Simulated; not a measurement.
Consider the redistribution: `CO[Si](N)(F)F` + `C[S][Zn][OH]` → `CO[Si](O)(F)F` + `C[S][Zn][NH2]`.

Calculated with an electronic-structure code (gas phase, PBE0-D4/def2-TZVP geometries, no zero-point term in ΔE). CCSD(T)/CBS adds triple-zeta CCSD(T) − MP2 to the extrapolated MP2 energy (def2 sets, frozen cores). DFT in def2-TZVPP. B3LYP here is the variant with VWN-RPA as its local correlation; programs differ in this. Scalar relativity is left out up to krypton. Each species was taken in one conformer, which may not be the lowest.

```
             level  ΔE (kJ/mol)  difference from CCSD(T)/CBS
         r2SCAN-D4        -18.1                         -1.0
           PBE0-D4        -16.9                          0.2
          B3LYP-D4        -15.8                          1.3
           ωB97X-V        -16.1                          1.0
           ωB97M-V        -17.7                         -0.6
            B2PLYP        -18.0                         -0.9
               PBE        -15.5                          1.6
            r2SCAN        -18.2                         -1.1
             B3LYP        -16.8                          0.3
    MP2/def2-TZVPP        -21.2                         -4.1
SCS-MP2/def2-TZVPP        -20.0                         -2.9
   CCSD/def2-TZVPP        -20.2                         -3.1
CCSD(T)/def2-TZVPP        -20.5                         -3.4
     HF/def2-QZVPP        -17.6                         -0.5
    MP2/def2-QZVPP        -18.7                         -1.6
    CCSD/CBS(def2)        -16.8                          0.3
       CCSD(T)/CBS        -17.1                            0
```

Largest T1 diagnostic among the species: 0.015.

CCSD(T)/CBS has its own doubt, a few kJ/mol, so smaller differences from it don't rank the levels.

Wall-clock times of runs on species here (8 to 11 atoms): PBE0-D4/def2-TZVPP single point (4 runs), 1.9 to 3.5 s each; r2SCAN-D4/def2-TZVPP single point (4 runs), 2.5 to 5.5 s each; B97M-V/def2-TZVPP single point (3 runs), 8 to 10 s each; wB97M-V/def2-TZVPP single point (4 runs), 6 to 13 s each; PBE0-D4/def2-TZVP relaxation (4 runs), 30 to 47 s each; CCSD(T)/def2-TZVPP single point (2 runs), 3.2 to 5.8 min each. They ran on 4 threads of various Arm Neoverse and Intel Xeon processors. The hosts were shared, so the times are rough. The program was a development build.
